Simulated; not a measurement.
`O[CH2][GaH][OH]` + `C#N` → `N#[C][GaH][OH]` + CH₃OH  (formal exchange of groups at a Ga–C bond)

Program: an electronic-structure code. Geometries: PBE0-D4/def2-TZVP. ΔE: electronic, gas phase. CBS: MP2 limit from def2 TZ/QZ plus the TZ coupled-cluster correction, frozen cores. This one scheme is used for every species. DFT in def2-TZVPP. For Ga outer-core shells are correlated without core-valence functions, which leaves a few kJ/mol of doubt a bond. Scalar relativity is left out up to krypton. Each species was taken in one conformer, which may not be the lowest.

`O[CH2][GaH][OH]`:

```xyz
9

O     1.209    1.084   -0.049
C     0.490    0.267    0.871
Ga   -0.972   -0.746   -0.030
O    -1.158   -0.294   -1.754
H     1.773    0.518   -0.581
H     0.041    0.951    1.599
H     1.160   -0.381    1.450
H    -1.955   -1.847    0.474
H    -0.588    0.447   -1.979
```

`C#N`:

Z-matrix (Å, degrees):
```
C
N 1 1.146
H 1 1.069 2 180.0
```

`N#[C][GaH][OH]`:

Cartesian coordinates in Å:
```
N -1.075 -0.902 -2.417
C -0.541 -0.516 -1.472
Ga 0.434 0.144 0.064
O -0.588 0.191 1.508
H 1.920 0.573 0.017
H -0.149 0.511 2.300
```

CH₃OH:

Cartesian coordinates in Å:
```
C -0.335 0.091 0.079
O 1.017 -0.221 0.325
H -0.797 0.294 1.046
H -0.878 -0.740 -0.389
H -0.451 0.983 -0.548
H 1.444 -0.407 -0.513
```

```
         level  ΔE (kcal/mol)
       PBE0-D4          -16.9
          BLYP          -16.4
          PBE0          -17.4
MP2/def2-TZVPP          -18.8
```

Q: What does CCSD(T)/CBS give? (An estimate is asked.)

A: Computed: -17.1 kcal/mol. The listed levels differ from it by 0.2, 0.7, -0.3, -1.7 kcal/mol.

Largest T1 diagnostic among the species: 0.015.

From BLYP to BHLYP (50 % exact exchange), in def2-TZVPP and without D4, ΔE moves by −3.3 kcal/mol. The D4 term adds +0.8 kcal/mol with B3LYP and +0.4 kcal/mol with PBE0; it sums over pairs of atoms, weighted by their polarisabilities, and B3LYP, whose exchange is more repulsive, gets the larger term.

CCSD(T)/CBS has its own doubt, a few kJ/mol and more with outer-core shells, so smaller differences from it don't rank the levels.

B3LYP here is the variant with VWN-RPA as its local correlation; programs differ in this.

Wall-clock times of runs on species here (3 to 9 atoms): PBE0-D4/def2-TZVPP single point (4 runs), 0.3 to 3.9 s each; PBE0-D4/def2-TZVP relaxation (4 runs), 1.3 to 61 s each; CCSD(T)/def2-TZVPP single point (4 runs), 0.6 to 85 s each; PBE0-D4/def2-TZVP vibrational analysis (4 runs), 3.6 s to 2.4 min each. They ran on 2 to 4 threads of AMD EPYC 7R43 or Arm Neoverse V2 (where recorded). Some hosts were shared, so the times are rough. The program was a development build.
